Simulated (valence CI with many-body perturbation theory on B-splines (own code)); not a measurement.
Results of a calculation; reference values are marked as such.
# Basis-set convergence for Hs⁵⁺

Method: relativistic CI+MBPT: three valence electrons over a frozen Dirac-Fock core [Rn] 5f14, radial functions for each j: 7 s, 7 p, 8 d, 6 f, 4 g, 1 h, with the one-electron correlation potential Σ1 (screened to all orders), the two-electron term Σ2, the three-electron term Σ3, Breit, model QED; selected single and double excitations, second order for the rest, scaled by the run's own slope (own B-spline code, finite nucleus).

No measured levels were compared; by estimate terms of the open shell hold to 2 to 4 % of their energy, and close levels can change places; different configurations can be misplaced against each other by 1,000 to 8,000 cm⁻¹. Only levels of the ground parity were solved; by the run's estimate the other parity begins above the list, which can be wrong where configurations are misplaced.

The reference run has the lowest level (6d3/2^3) J=3/2 and an ionisation energy of 64.4807 eV. Its largest variational space holds 8286 state functions.

Levels are named by their leading jj configuration (3d3/2^4 stands for four electrons in 3d with j = 3/2), which in mixed levels can hold well under half, so a name can repeat and another be missing. Letters in brackets count levels of one name in rising energy.

Changed runs:
A. basis 6 s, 6 p, 5 d, 5 f, 1 g
B. basis 5 s, 5 p, 4 d, 4 f

Excitation energies of the reference run in cm⁻¹, and shifts in cm⁻¹:

```tsv
Level	Reference	A	B
(6d3/2^2 6d5/2) J=5/2 [a]	15199	-110	-227
(6d3/2^2 6d5/2) J=3/2	19917	-21	+99
(6d3/2^2 6d5/2) J=7/2	21898	-19	+164
(6d3/2^2 6d5/2) J=1/2	22846	-1.7	+179
(6d3/2^2 6d5/2) J=9/2	23739	+85	+608
(6d3/2^2 6d5/2) J=5/2 [b]	36483	+52	+390
(6d3/2 6d5/2^2) J=7/2 [a]	37827	-16	+251
(6d3/2 6d5/2^2) J=9/2	40650	-10	+399
(6d3/2^2 7s) J=3/2	40659	-131	-169
(6d3/2 6d5/2^2) J=1/2	42302	-51	+53
(6d3/2^2 7s) J=5/2	44335	-116	-50
(6d3/2 6d5/2^2) J=3/2 [a]	45400	-81	+52
Ionisation energy (eV)	64.4807	-0.0418	-0.0784
```

Cost: 3 timed runs behind this took 74 to 92 s of wall time each, on one thread of Arm Neoverse V1. The hosts were shared with other jobs, which can slow a run.
